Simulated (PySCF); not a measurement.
C3H10AsCu: core ionisation energies

Species: Cu(AsMe3)H, C3H10AsCu (singlet state).
Cartesian coordinates in Å at the PBE0-D3(BJ)/def2-SVP level; atoms count from 1:
```xyz
15
C3H10AsCu angstrom
Cu     0.0276   -0.0168   -2.7107
As    -0.0022   -0.0079   -0.3901
C      1.3309   -1.0995    0.5113
C      0.2722    1.7030    0.4913
C     -1.6285   -0.6143    0.4861
H      1.2182   -1.0342    1.6032
H      2.3342   -0.7549    0.2235
H      1.2188   -2.1449    0.1916
H      1.2389    2.1196    0.1763
H     -0.5206    2.3999    0.1852
H      0.2608    1.5886    1.5851
H     -2.4654    0.0272    0.1763
H     -1.8472   -1.6447    0.1730
H     -1.5215   -0.5766    1.5799
H      0.0511   -0.0205   -4.2380
```

Method: delta-SCF UKS SCAN, pcX-2 on the ionised atom (unc-x2c-TZVPall on a metal), pcseg-1 elsewhere, spin-free X2C (PySCF 2.14.0). Vertical ΔSCF values, vacuum level as zero.

Task: What binding energy does each computed site have?

Result: 
| atom(s) | environment | level | binding energy (eV) | 2p1/2 (eV) | count |
| --- | --- | --- | --- | --- | --- |
| C3/C4/C5 | carbon bonded to As and 3 H | C 1s | 290.84 | – | 3 |
| Cu1 | copper bonded to As and H | Cu 2p3/2 | 937.18 | 957.83 | 1 |

Task: Give the binding energy of Cu 2p3/2 of Cu1 in hartree and in kJ/mol.

Result: 937.18 eV = 34.4407 Eh = 90424 kJ/mol.

Task: Which photon wavelength matches the Cu 2p3/2 of Cu1 threshold?

Result: λ = hc/E = 12398.42 eV Å / 937.18 eV = 13.229 Å.

The first atom of each set that the bonding makes equivalent was ionised and stands for the set. Spin–orbit coupling isn't in the SCF: each 2p doublet comes from a relaxed spin-free hole plus a matrix of the shell (mean-field spin–orbit coupling and the ground-state 2p splitting), with 2p3/2 averaged over its two sublevels. 2p1/2 minus 2p3/2 (ligand field included): Cu 20.65 eV. Satellites of the metal's 2p lines aren't described. No level of arsenic is listed. Isolated species at its PBE0-D3(BJ)/def2-SVP geometry, gas phase. Metal 2p energies of this one-determinant scheme are less reliable than its 1s energies.

A run of the PySCF calculation behind this (15 atoms in its input) took 27 s of wall time on one thread of Arm Neoverse V1, with a peak memory of 0.66 GiB. The host was shared with other jobs.
